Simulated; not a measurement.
Lr45+, 58 electrons, occupied as [Ar] 3d10 4s2 4p5 4d10 4f13 (not the ground configuration). Method: scalar-relativistic Kohn-Sham, Wu-Cohen GGA, spin-polarised, spherical densities, point nucleus; open shells are filled with parallel spins first (spin-orbit coupling, left out, can overturn this in heavy ions); computed with a radial shooting solver on a logarithmic mesh with Libxc functionals. Some entries of the table are withheld. Estimate them.

orbital,occ.,eigenvalue (eV),<1/r> (bohr^-1)
1s up,1,-156171.3,154.8
1s down,1,-156169.9,154.8
2s up,1,-31996.65,36.49
2s down,1,-31995.75,36.49
2p up,3,-25627.97,28.01
2p down,3,-25626.75,28.01
3s up,1,-9635.895,13.26
3s down,1,-9633.350,13.26
3p up,3,-7910.061,10.94
3p down,3,-7907.311,10.94
3d up,5,-6697.611,9.995
3d down,5,-6695.243,9.996
4s up,1,-3797.497,5.917
4s down,1,-3792.581,5.916
4p up,3,-3221.889,5.038
4p down,2,-3217.199,5.036
4d up,5,-2751.744,4.581
4d down,5,-2747.256,4.579
4f up,7,-2300.894,(1)
4f down,6,-2296.406,(2)

Answer. 
(1) 4f up <1/r> (bohr^-1): 4.272
(2) 4f down <1/r> (bohr^-1): 4.271

The run behind this took 0.31 s on one thread (processor not recorded).
